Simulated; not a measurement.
Correlation energies from several functionals, in hartree. Species: Sb4+ [Kr] 4d10 5s1; Sn4+ [Kr] 4d10; Te4+ [Kr] 4d10 5s2; Gd3+ [Xe] 4f7; He+ 1s1. Method: non-relativistic Kohn-Sham, r2SCAN, spin-polarised, spherical densities, point nucleus; meta-GGA in the generalised Kohn-Sham scheme; computed with a radial shooting solver on a logarithmic mesh with Libxc functionals. Every spin shell is full or empty, so the densities are truly spherical. Functionals are evaluated on that one density, not self-consistently.

| functional | Sb4+ | Sn4+ | Te4+ | Gd3+ | He+ |
|---|---|---|---|---|---|
| PW92 | -4.6719 | -4.5815 | -4.7785 | -6.1722 | -0.029449 |
| PZ | -4.6699 | -4.5796 | -4.7777 | -6.1648 | -0.029571 |
| Wigner | -2.5225 | -2.4911 | -2.5932 | -3.2262 | 0 |
| Chachiyo | -4.6129 | -4.5235 | -4.7188 | -6.0901 | -0.029221 |
| PBE | -2.5935 | -2.5500 | -2.6464 | -3.5212 | -0.0061511 |
| PBEsol | -2.9299 | -2.8782 | -2.9930 | -3.9631 | -0.0084325 |
| P86 | -2.9341 | -2.8820 | -3.0016 | -3.9737 | 0.0023005 |
| PW91 | -2.8068 | -2.7579 | -2.8657 | -3.7969 | -0.0072880 |
| AM05 | -4.3583 | -4.2736 | -4.4561 | -5.7854 | -0.025733 |
| OP (B88) | -2.3924 | -2.3545 | -2.4457 | -3.1519 | 0 |
| revTPSS | -2.6209 | -2.5783 | -2.6779 | -3.5559 | 0 |
| SCAN | -2.5725 | -2.5170 | -2.6380 | -3.5428 | 0 |
| r2SCAN | -2.5861 | -2.5303 | -2.6529 | -3.5592 | 0 |
| Tao-Mo | -2.5078 | -2.4649 | -2.5607 | -3.4263 | 0 |

Run times: 5 timed runs behind this needed 0.04 to 0.18 s of wall time each (median 0.14 s), on one thread (processor not recorded).
